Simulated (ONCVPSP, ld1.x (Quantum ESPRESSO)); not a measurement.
Pseudopotentials across the periodic table

Generated with ld1.x 7.5 (TM, RRKJ, ultrasoft, PAW), atompaw 4.2 or ONCVPSP 4.0.1. The cutoff is in Ry: for ld1.x and atompaw files where the sum of valence levels is converged to 10 mRy in a Bessel basis, for ONCV files where the hardest occupied wave has 1 mHa per electron of residual kinetic energy. The error is the largest all-electron minus pseudo excitation energy over each file’s own four to seven test configurations (ionisations up to +4, promotions, holes and added fractions of an electron), all of which were solved. The labels leave out finer settings (local radius, basis sizes, second energies), which also bear on the numbers. Spin-polarised tests are not counted. The rows are a selection from randomly drawn settings: files with unsolved tests, undetermined cutoffs or missed reference levels are left out.

A true bound ghost makes a file unfit for plane-wave use even where its test errors are small: the radial tests pick states by their node count and pass the ghost by.

| element | potential | cutoff (Ry) | largest error (meV) | bound ghosts |
| --- | --- | --- | --- | --- |
| Ar | ONCV, PBE, non-relativistic, rc 1.05/1.35/1.35 (spd), local smoothed, core correction no, reference 3s2 3p6, qcut 8/6.7/8.2, projectors 1/2/3 | 41 | +65 | none |
| Fe | ONCV, revPBE, fully relativistic, rc 1.30/1.20/1.00 (spd), local smoothed, core correction no, reference 3s2 3p6 3d6 4s2, qcut 11.1/10.7/15.2, projectors 2/2/3 | 177 | -28 | none |
| In | ONCV, revPBE, scalar-relativistic, rc 1.55/2.30/1.55 (spd), local s, core correction yes, reference 4d10 5s2 5p0.5, qcut 3.5/4.2/8.7, projectors 0/1/2 | 123 | -5.8 | none |
| W | ONCV, LDA (Perdew-Wang 92), scalar-relativistic, rc 1.95/1.30/2.65 (spd), local smoothed, core correction no, reference 5s2 5p6 5d4.5 6s1.5, qcut 5.2/7.6/4.7, projectors 2/2/2 | 52 | -12 | none |
| Pt | ONCV, BLYP, scalar-relativistic, rc 1.45/1.32/2.05/0.65 (spdf), local f, core correction yes, reference 4f14 5s2 5p6 5d8 6s2, qcut 7.6/8.6/6.7/28.9, projectors 2/1/1/0 | 674 | -16 | s, p, d |
| Pb | PAW, LDA (PZ), non-relativistic, rc 2.26/2.54/1.68 (spd), local smoothed, core correction yes, reference 5d10 6s2 6p0 | 50 | +20 | s |
| Bi | ONCV, LDA (Perdew-Wang 92), fully relativistic, rc 1.15/1.50/1.40 (spd), local smoothed, core correction yes, reference 5s2 5p6 5d10 6s2 6p3, qcut 9.5/9.6/13, projectors 2/3/3 | 90 | -107 | none |
| At | ONCV, PBE, fully relativistic, rc 1.75/1.40/1.50 (spd), local smoothed, core correction yes, reference 5p6 5d10 6s2 6p5, qcut 2.9/11.5/12.2, projectors 3/2/2 | 82 | -12 | none |

(1) Fill in the row for Mg: ONCV, PBEsol, scalar-relativistic, rc 1.10/0.70 (sp), local smoothed, core correction yes, reference 2s2 2p6 3s1, qcut 13.7/23.7, projectors 2/2.

Results:

(1) cutoff 302 Ry, largest error -89 meV, bound ghosts: none.

Run times: 9 timed runs behind this needed 2.7 to 11 s of wall time each (median 5 s), on one thread (processor not recorded).
